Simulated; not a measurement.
An input meant for Cu(NH3)(NCS) (CH₃CuN₂S) (charge 0, singlet; atoms displaced at random, 0.08 Å in each coordinate).

```yaml
crystal:
  periodic: [false, false, false]
  atoms:
    - {symbol: Cu, position_ang: [-0.095966, 0.010447, 0.131954]}
    - {symbol: N, position_ang: [0.176982, -0.014814, 2.250636]}
    - {symbol: H, position_ang: [0.731638, -0.498571, 2.394505]}
    - {symbol: H, position_ang: [-0.630100, -0.402844, 2.286276]}
    - {symbol: H, position_ang: [0.037522, 0.986316, 2.294626]}
    - {symbol: N, position_ang: [-0.040920, -0.031565, -1.717872]}
    - {symbol: C, position_ang: [0.101157, 0.060926, -3.038231]}
    - {symbol: S, position_ang: [0.014276, 0.203918, -4.503986]}
basis:
  gaussian: {orbitals: cc-pVTZ-PP}
hamiltonian: {xc: {name: r2SCANh}, dispersion: d4}
accuracy: high
scf: {lower_state_search: off}
```

```sh
$ dft run in.yaml --threads 2 --pin off --events-out ev --progress --plain --max-ram 32768MiB --backend cpu
```

It prints (some lines left out):

```
Functional definition: r2SCANh
Error: [file] the basis set cc-pVTZ-PP has no functions for N
```

Task: Something in this input is off. What?

Result: The basis set is misnamed or doesn't suit the job. The program refused the input.

The run behind this (8 atoms in its input) lasted 0.2 s of wall time on 2 threads of AMD EPYC 7R13. The host was shared, so the time is rough. The program was a development build.
